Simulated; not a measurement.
Reactions of `N[SiH2][SiH](O)F`.

Isolated molecules relaxed with PBE0-D4/def2-TZVP; ΔE leaves out vibrations. CCSD(T)/CBS is the MP2 limit (def2-TZVPP, def2-QZVPP) plus CCSD(T) − MP2 in def2-TZVPP, frozen cores. This one scheme is used for every species. Functionals use def2-TZVPP. Elements past krypton have def2 core potentials. For I outer-core shells are correlated without core-valence functions, which leaves a few kJ/mol of doubt a bond. One conformer a species, not always the lowest.

```tsv
reaction	B2PLYP (eV)	CCSD(T)/CBS(def2) (eV)
`N[SiH2][SiH](O)F` + `CBO` → `CBO[SiH](O)F` + `N[SiH3]`	-1.40	-1.37
`N[SiH2][SiH](O)F` + CH₃OH → `CO[SiH2]N` + `O[SiH2]F`	-1.39	-1.34
`N[SiH2][SiH](O)F` + SiH₄ → `N[SiH2][SiH](F)[SiH3]` + H₂O	1.24	1.14
`N[SiH2][SiH](O)F` + `N=C[SiH3]` → `N=C[SiH2][SiH2]N` + `O[SiH2]F`	-0.25	-0.27
`N[SiH2][SiH](O)F` + HI → `O[SiH](F)[SiH2]I` + NH₃	-0.50	-0.60
`N[SiH2][SiH](O)F` + CH₄ → `C[SiH](F)[SiH2]N` + H₂O	1.20	1.11
`N[SiH2][SiH](O)F` + H₂ → `O[SiH](F)[SiH3]` + NH₃	0.14	0.17
```

Largest T1 diagnostic: 0.013, for `N[SiH2][SiH](F)[SiH3]`.

Wall-clock times of runs on species here (2 to 13 atoms): PBE0-D4/def2-TZVPP single point (19 runs), 0.05 to 5.5 s each; MP2/def2-QZVPP single point (10 runs), 7.5 to 41 s each. They ran on 2 to 4 threads of various AMD EPYC and Arm Neoverse processors (where recorded). Some hosts were shared, and the program was a development build.
